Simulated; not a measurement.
Results of a calculation; reference values are marked as such.
Correlation energies from several functionals, in hartree. Species: Am [Rn] 5f7 7s2; Bh [Rn] 5f14 6d5 7s2; K [Ar] 4s1; Cn [Rn] 5f14 6d10 7s2; Rf2+ [Rn] 5f14 7s2. Code: a radial shooting solver on a logarithmic mesh with Libxc functionals. Model: non-relativistic Kohn-Sham, exchange-only B88, spin-polarised, spherical densities, point nucleus. Every spin shell is full or empty, so the densities are truly spherical. Functionals are evaluated on that one density, not self-consistently.

functional	Am	Bh	K	Cn	Rf2+
PW92	-10.014	-11.538	-1.4878	-12.202	-11.118
VWN5	-10.053	-11.583	-1.4946	-12.248	-11.161
Wigner	-5.0408	-5.7059	-0.94690	-6.0858	-5.5501
Chachiyo	-9.9023	-11.419	-1.4617	-12.082	-11.008
PBEsol	-6.6627	-7.7577	-0.84792	-8.2393	-7.4468
LYP	-5.1554	-5.9032	-0.78082	-6.2560	-5.7069
P86	-6.6996	-7.8050	-0.83268	-8.2915	-7.4918
PW91	-6.3929	-7.4555	-0.79804	-7.9217	-7.1579
OP (B88)	-5.0617	-5.8144	-0.75205	-6.1723	-5.6223
revTPSS	-6.0152	-7.0173	-0.74972	-7.4645	-6.7359
r2SCAN	-6.0508	-7.0491	-0.72849	-7.4734	-6.7694
Tao-Mo	-5.8524	-6.8495	-0.67397	-7.2887	-6.5736

Run times: 5 timed runs behind this took 0.13 to 0.34 s of wall time each (median 0.34 s), on one thread of Arm Neoverse V2. The hosts were shared, so the times are rough.
